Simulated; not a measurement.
Reactions of C2H6O3Si (`CO[SiH](O)C=O`).

Program: an electronic-structure code. Geometries: PBE0-D4/def2-TZVP. ΔE: electronic, gas phase. CBS: MP2 limit from def2 TZ/QZ plus the TZ coupled-cluster correction, frozen cores. This one scheme is used for every species. def2 core potentials past Kr. For Sn outer-core shells are correlated without core-valence functions, which leaves a few kJ/mol of doubt a bond. Each species was taken in one conformer, which may not be the lowest.

```json
{"reaction": "`CO[SiH](O)C=O` + H₂S → `O=C[SiH](O)S` + CH₃OH", "HF/CBS(def2) (kJ/mol)": "62", "CCSD/CBS(def2) (kJ/mol)": "47"}
{"reaction": "`CO[SiH](O)C=O` + `O[SiH2][SiH2][SiH2]F` → `CO[SiH](O)[SiH2]O` + `O=C[SiH2][SiH2]F`", "HF/CBS(def2) (kJ/mol)": "29", "CCSD/CBS(def2) (kJ/mol)": "31"}
{"reaction": "`CO[SiH](O)C=O` → `C=O` + `CO[Si]O`", "HF/CBS(def2) (kJ/mol)": "116", "CCSD/CBS(def2) (kJ/mol)": "120"}
{"reaction": "`CO[SiH](O)C=O` + BH₃ → `B[SiH](O)C=O` + CH₃OH", "HF/CBS(def2) (kJ/mol)": "152", "CCSD/CBS(def2) (kJ/mol)": "133"}
{"reaction": "`CO[SiH](O)C=O` + NH₃ → `CO[SiH](N)O` + `C=O`", "HF/CBS(def2) (kJ/mol)": "-95", "CCSD/CBS(def2) (kJ/mol)": "-83"}
{"reaction": "`CO[SiH](O)C=O` → `O=C([SiH3])OCO`", "HF/CBS(def2) (kJ/mol)": "217", "CCSD/CBS(def2) (kJ/mol)": "212"}
{"reaction": "`CO[SiH](O)C=O` + `FC[SiH2][SnH3]` → `O=C[SiH](O)CF` + `CO[SiH2][SnH3]`", "HF/CBS(def2) (kJ/mol)": "29", "CCSD/CBS(def2) (kJ/mol)": "28"}
{"reaction": "`CO[SiH](O)C=O` + HCl → `CO[SiH](O)Cl` + `C=O`", "HF/CBS(def2) (kJ/mol)": "-138", "CCSD/CBS(def2) (kJ/mol)": "-127"}
{"reaction": "`CO[SiH](O)C=O` + CH₄ → `CO[SiH](C)O` + `C=O`", "HF/CBS(def2) (kJ/mol)": "-15", "CCSD/CBS(def2) (kJ/mol)": "-13"}
{"reaction": "`CO[SiH](O)C=O` + H₂O → `O=C[SiH](O)O` + CH₃OH", "HF/CBS(def2) (kJ/mol)": "0", "CCSD/CBS(def2) (kJ/mol)": "4"}
```

(1) Give the CCSD(T)/CBS values in the same order. (Best estimate.)

Largest T1 diagnostic: 0.016, for `B[SiH](O)C=O`.

Answers

(1) Computed: 44, 32, 121, 131, -80, 205, 28, -125, -12, 4 kJ/mol.

Wall-clock times of runs on species here (2 to 14 atoms): PBE0-D4/def2-TZVP vibrational analysis (12 runs), 0.8 s to 3.7 min each on 2 to 4 threads; PBE0-D4/def2-TZVP relaxation (23 runs), 0.6 s to 1.9 min each on 2 to 4 threads, plus one NVIDIA H100 GPU for 3 of the runs. They ran on various AMD EPYC, Arm Neoverse and Intel Xeon processors (where recorded). Some hosts and some GPUs were shared, so the times are rough. The program was a development build.
